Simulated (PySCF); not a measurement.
Field gradients from PBE0/pcSseg-1 densities (PySCF, non-relativistic) at GFN2-xTB geometries, isolated species, one conformer each; χzz is the principal value of largest magnitude, with Q(14N) = 0.02044 b, Q(17O) = −0.0256 b. Where η is near 1, a small change in the tensor can flip the sign of χzz. GFN2-xTB bond lengths can be off by several hundredths of an ångström, more for odd bonds, and the gradients follow them. These gradients aren't converged with respect to the basis.

Question: Rank these 14N sites by the size of the quadrupole coupling, smallest first.
A. The imine nitrogen of `C/N=C/CCS(=O)(=O)[O-]`
B. The pyridine-type nitrogen of `O=C(O)c1ccon1`
C. N2 (pyrrole-type nitrogen) in `[CH3:1][n:2]1[cH:3][cH:4][c:5]([Cl:6])[n:7]1`
D. The nitrogen bonded to 2 Si of `C[Si@H]([N-][SiH3])C1CCC1`
E. The nitrile nitrogen of `Cc1pccpc1C#N`
F. The nitrogen bonded to P and H of `CCP1(=N)CCC(=O)CC1`

Answer: D (1.911 MHz), F (3.090 MHz), C (3.477 MHz), E (4.651 MHz), A (5.054 MHz), B (6.067 MHz).

Question: Rank these 17O sites by the size of the quadrupole coupling, smallest first.
A. The alcohol oxygen of `CCCP(CO)CCC#N`
B. The phosphoryl oxygen of `CC(C)(C)[P@@](C)(=O)CC#N`
C. The ketone oxygen of `CCP1(=N)CCC(=O)CC1`
D. O3 (acid hydroxyl oxygen) in `[O:1]=[C:2]([OH:3])[c:4]1[cH:5][cH:6][o:7][n:8]1`

Answer: B (4.943 MHz), D (9.958 MHz), A (11.86 MHz), C (12.41 MHz).

All sites together:

```tsv
nucleus	site	Vzz (au)	η	χzz (MHz)
14N	the nitrile nitrogen of Cc1pccpc1C#N	-0.968	0.01	-4.651
14N	N2 (pyrrole-type nitrogen) in [CH3:1][n:2]1[cH:3][cH:4][c:5]([Cl:6])[n:7]1	-0.724	0.42	-3.477
14N	the imine nitrogen of C/N=C/CCS(=O)(=O)[O-]	-1.052	0.15	-5.054
14N	the pyridine-type nitrogen of O=C(O)c1ccon1	-1.263	0.76	-6.067
14N	the nitrogen bonded to 2 Si of C[Si@H]([N-][SiH3])C1CCC1	0.398	0.42	1.911
14N	the nitrogen bonded to P and H of CCP1(=N)CCC(=O)CC1	0.643	0.75	3.090
17O	O3 (acid hydroxyl oxygen) in [O:1]=[C:2]([OH:3])[c:4]1[cH:5][cH:6][o:7][n:8]1	1.655	0.42	-9.958
17O	the ketone oxygen of CCP1(=N)CCC(=O)CC1	-2.064	0.52	12.41
17O	the alcohol oxygen of CCCP(CO)CCC#N	-1.972	0.93	11.86
17O	the phosphoryl oxygen of CC(C)(C)[P@@](C)(=O)CC#N	0.822	0.07	-4.943
```

Timing: 8 timed runs behind this (PBE0/pcSseg-1 NMR shielding; inputs of 11 to 24 atoms) took 17 s to 1.7 min of wall time each (median 46 s), on one thread of various Arm Neoverse processors (where recorded). Some hosts were shared with other jobs.
